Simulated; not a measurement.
The gradient vanishes at this geometry of [GeH3]+.

```xyz
4

Ge     0.0000     0.0000     0.0000
H     -0.8875    -1.2219     0.0091
H     -0.6143     1.3796     0.0170
H      1.5018    -0.1576    -0.0262
```
Charge +1, spin multiplicity 1.

**Question.** Is this stationary point a minimum or a saddle point for frozen-core MP2/def2-TZVP, restricted? Give the evidence from the Hessian.

**Answer.** Minimum. Harmonic wavenumbers (cm⁻¹): 822, 882, 882, 2288, 2343, 2343. No other multiplicity that converged ends lower.
